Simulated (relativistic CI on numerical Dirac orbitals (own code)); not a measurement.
# Fm31+: sensitivity of the levels to the model

Base calculation: Dirac-Coulomb-Breit CI, separate exchange-only KLI orbitals for each configuration, model QED (radiative potential, 1s self-energy scaled to tabulated hydrogen-like ionisation energies), unscaled Slater integrals.

CI space (outside the closed core [Kr] 4d10 4f14): 5s2 5p6 5d, 5s2 5p6 5f, 5s2 5p5 5d2, 5s2 5p6 5g, 5s2 5p6 6s, 5s 5p6 5d2, 5s2 5p5 5d 5f, 5s2 5p6 6p, 5s2 5p5 5d 5g, 5s 5p6 5d 5f, 5s2 5p6 6d, 5s2 5p5 5d 6s, 5s 5p6 5d 5g, 5s2 5p6 6f, 5s2 5p5 5d 6p, 5s2 5p6 7s, 5s2 5p6 7p, 5s2 5p6 6g, 5s 5p6 5f 6s, 5p6 5d3, 5p5 5d4, 5p5 5d3 5f, 5p6 5d 5f2, 5p6 5f3, 5p5 5d2 5f2, 5p6 5f2 5g, 5p6 5f2 6s, 5p5 5d 5f3, 5s 5p6 5f2, 5s 5p5 5f3. Double excitations out of closed p, d and f shells are left out; levels of such configurations are missing from the list, as are those of other unlisted configurations, and high levels can miss mixing partners. These lack a partner that the ground configuration has and come out too high: 5s2 5p5 5d 5g, 5s2 5p5 5d 6s, 5s2 5p5 5d 6p, 5s2 5p6 6p, 5s2 5p6 6d.

Variants: (1) QED terms removed; (2) non-relativistic limit. Shifts of the energy above 5s2 5p6 5d 2D_3/2, in cm⁻¹, for the lowest level and the first level of each name with at least 55 % of one term (blank where a level changes its place among those of its configuration and J or its character, or is not in the variant):

```tsv
Level	Base	Δ(1)	Δ(2)
5s2 5p6 5d 2D_3/2	0	0	0
5s2 5p6 5d 2D_5/2	161912	-346	-161912
5s2 5p5 5d2 4D°_1/2	1002885	+1923	-99620
5s2 5p5 5d2 4G°_9/2	1161474	+1619	-231241
5s2 5p5 5d2 2H°_11/2	1185984	+1613	
5s2 5p5 5d2 2G°_9/2	1233177	+1609	
5s2 5p5 5d2 2F°_5/2	1277667	+1288	
5s2 5p5 5d2 4G°_11/2	1323333	+1292	
5s2 5p5 5d2 2P°_1/2	1346596	+1586	-368285
5s2 5p6 5f 2F°_5/2	1536029	+533	-157581
5s2 5p6 5f 2F°_7/2	1553026	+278	-174577
5s2 5p6 6s 2S_1/2	1731282	-4813	+449740
5s2 5p6 6p 2P°_1/2	2051681	-249	
5s2 5p5 5d 5f 4G_5/2	2399577	+1921	-230079
```

At this charge energies of transitions that change n are usually good to better than 1 %, and those within a shell (Δn = 0) to a few per cent.

Ionisation energy from the two ground configurations alone: base 943.866 eV. The NIST ASD value (theoretical) is 944 eV.

LS names give the leading component of a level, which can be under half, so a name can repeat, a term be missing and a line seem to break the LS rules.

Run times: 3 timed runs behind this took 9.7 to 12 s of wall time each, on one thread of Arm Neoverse V2. The hosts were shared with other jobs, which can slow a run.
